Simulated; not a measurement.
The gradient vanishes at this geometry of Al2(mu-OH)2(OH)4 (point group C2h).

```xyz
14

Al    -0.1342     1.1509    -0.8474
Al     0.1341    -1.1510     0.8472
O     -1.1190     0.1440     0.3729
H     -2.0326     0.2572     0.6716
O      0.2816     2.6963    -0.2044
H      0.1906     3.4752    -0.7741
O     -0.6841     1.1255    -2.4817
H     -0.9401     0.3085    -2.9349
O      1.1187    -0.1445    -0.3734
H      2.0328    -0.2569    -0.6713
O      0.6841    -1.1251     2.4814
H      0.9400    -0.3079     2.9345
O     -0.2816    -2.6967     0.2047
H     -0.1904    -3.4754     0.7748
```
Charge 0, spin multiplicity 1.

### Question
Minimum or saddle, according to PBE/def2-SVP, restricted?

### Answer
First-order saddle, 176i cm⁻¹. Harmonic wavenumbers (cm⁻¹): 176i, 33, 74, 130, 176, 197, 198, 227, 235, 245, 248, 267, 270, 289, 310, 362, 506, 557, 590, 592, 620, 624, 635, 635, 761, 797, 820, 858, 888, 900, 3820, 3820, 3824, 3824, 3846, 3846. The lowest imaginary mode moves mainly H10, H4. Stepping along it and relaxing lowers the energy by 0.39 kcal/mol: the bonds are kept (that point against this one: another conformation, H–O–Al–O torsions 6/28/34° against 0/45°), and the point group is then Ci (minimum).
